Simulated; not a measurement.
HN (SMILES [NH]), triplet, geometry from GFN2-xTB; the program with MP2/6-31G*.

A correct input:

The input:
Input:
```yaml
crystal:
  periodic: [false, false, false]
  atoms:
    - {symbol: N, position_ang: [-0.00000000, -0.00000000, -0.12795743]}
    - {symbol: H, position_ang: [0.00000000, 0.00000000, 0.89570199]}
basis:
  gaussian:
    orbitals: 6-31G*
magnetization: {spin_polarized: true, initial_magnetization: 2}
correlation: {method: mp2}
```

It converges to -55.05859 Eh.

Edit:
```diff
   atoms:
-    - {symbol: N, position_ang: [-0.00000000, -0.00000000, -0.12795743]}
+    - {symbol: N, position: [-0.00000000, -0.00000000, -0.12795743]}
```

Question: What happens when this is run?

Answer: position was typed without its unit. The program stops before any SCF cycle: `Error: invalid value for 'crystal.atoms': an atom of a molecule in open space has symbol and position_ang alone`.

Edit:
Input:
```diff
   atoms:
-    - {symbol: N, position_ang: [-0.00000000, -0.00000000, -0.12795743]}
-    - {symbol: H, position_ang: [0.00000000, 0.00000000, 0.89570199]}
+    - {symbol: N, position_ang: [-0.00000000, -0.00000000, -0.24180450]}
+    - {symbol: H, position_ang: [0.00000000, 0.00000000, 1.69263145]}
 basis:
```

Question: What happens when this is run?

Answer: Coordinates in bohr were typed under position_ang. The run ends without an error, but with the wrong result: -54.95965 Eh against -55.05859 Eh for the correct input (62.09 kcal/mol). Signs: <S^2> 2.85 in place of 2.01.

Edit:
```diff
   gaussian:
-    orbitals: 6-31G*
+    orbitals_basis: 6-31G*
 magnetization: {spin_polarized: true, initial_magnetization: 2}
```

Question: Predict the outcome of the edited job.

Answer: A key is misspelt. The program stops before any SCF cycle: `Error: YAML parse error: error: line 8 column 5: unknown field 'orbitals_basis', expected one of orbitals, fitting, final_grid, nuclear_model, ghost_atoms, point_charges, symmetry_tolerance_ang, pivot_positions_ang, initial_orbitals, maximum_overlap, occupatio`.
